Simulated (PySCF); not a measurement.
Magnetisability: `F[PH+](F)Br`, [BrF₂HP]+, charge +1

Molfile (atoms numbered from 1):
```
BrF2HP
     RDKit          3D

  5  4  0  0  0  0  0  0  0  0999 V2000
   -0.6272    1.2405   -0.6823 F   0  0  0  0  0  0  0  0  0  0  0  0
   -0.0774    0.0010    0.0439 P   0  0  0  0  0  0  0  0  0  0  0  0
   -0.6546   -1.2101   -0.7085 F   0  0  0  0  0  0  0  0  0  0  0  0
    1.9986   -0.0222   -0.0052 Br  0  0  0  0  0  0  0  0  0  0  0  0
   -0.6308   -0.0069    1.3345 H   0  0  0  0  0  0  0  0  0  0  0  0
  1  2  1  0
  2  3  1  0
  2  4  1  0
  2  5  1  0
M  CHG  1   2   1
M  END
```

Theory: GIAO B3LYP/pcSseg-2 magnetisability, rotational g tensor and spin-rotation constants, non-relativistic, gas phase (PySCF). Geometry: PBE0-D3(BJ)/def2-SVP.

The calculation is non-relativistic, which matters for the atoms heavier than Zn. For an ion the centre-of-mass motion in the field is neglected.

Problem. How diamagnetic is it, and how anisotropic?

Solution. Isotropic -843 × 10⁻³⁰ J/T², or -50.8 × 10⁻⁶ cm³/mol; principal values -871, -840, -817 × 10⁻³⁰ J/T², anisotropy 46 × 10⁻³⁰ J/T² (root of half the summed squared differences of the principal values). The susceptibility is in cgs units.

Problem. Split it along the inertial axes a, b, c into diamagnetic and paramagnetic parts about the centre of mass, with the quadrupole moment.

Solution. 
```csv
axis,χ (10⁻⁶ cm³/mol),diamagnetic (10⁻⁶ cm³/mol),paramagnetic (10⁻⁶ cm³/mol),summed x² of all electrons (Å²),quadrupole Θ (D Å)
a,-52.2,-204.8,152.6,110.0,+6.87
b,-50.6,-523.4,472.8,34.9,-6.49
c,-49.4,-614.8,565.4,13.4,-0.38
```
Anisotropies 2χaa − χbb − χcc = -4.5 and 2χbb − χaa − χcc = +0.5 × 10⁻⁶ cm³/mol. Θ is traceless in Buckingham's convention.

Problem. And the rotational g tensor?

Solution. 
| axis | rotational constant (GHz) | g | nuclear part | electronic part |
| --- | --- | --- | --- | --- |
| a | 7.5394 | -0.0391 | 0.5014 | -0.5405 |
| b | 2.1626 | -0.0049 | 0.4754 | -0.4803 |
| c | 1.7999 | -0.0081 | 0.4699 | -0.4781 |

Asymmetric top; isotopes 79Br, 19F, 1H, 31P; no vibrational averaging.

The PySCF run behind this (5 atoms in its input) took 11 s of wall time on one thread of AMD EPYC 9R45, with a peak memory of 0.79 GiB. The host was shared, so the time is rough.
